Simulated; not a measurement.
The strontium ion Sr14+, configuration [Ne] 3s2 3p4 3d8 (not the ground configuration). Calculated with a radial shooting solver on a logarithmic mesh with Libxc functionals: Dirac Kohn-Sham, PBE, spin-unpolarised, spherical densities, point nucleus; open shells fill j = l - 1/2 first.

Spin-orbit splittings of the eigenvalues, e(l+1/2) - e(l-1/2), with zeta = 2 splitting/(2l+1) and mean radii in bohr:

[
 {"shell": "2p", "occ.": "6", "splitting (eV)": "68.89", "zeta (eV)": "45.92", "<r> j=l-1/2": "0.1470", "<r> j=l+1/2": "0.1511"},
 {"shell": "3p", "occ.": "4", "splitting (eV)": "11.96", "zeta (eV)": "7.976", "<r> j=l-1/2": "0.4628", "<r> j=l+1/2": "0.4712"},
 {"shell": "3d", "occ.": "8", "splitting (eV)": "2.280", "zeta (eV)": "0.9120", "<r> j=l-1/2": "0.4417", "<r> j=l+1/2": "0.4443"},
 {"shell": "4p", "occ.": "0", "splitting (eV)": "3.207", "zeta (eV)": "2.138", "<r> j=l-1/2": "1.039", "<r> j=l+1/2": "1.051"}
]

Timing: the run behind this took 0.08 s on one thread (processor not recorded).
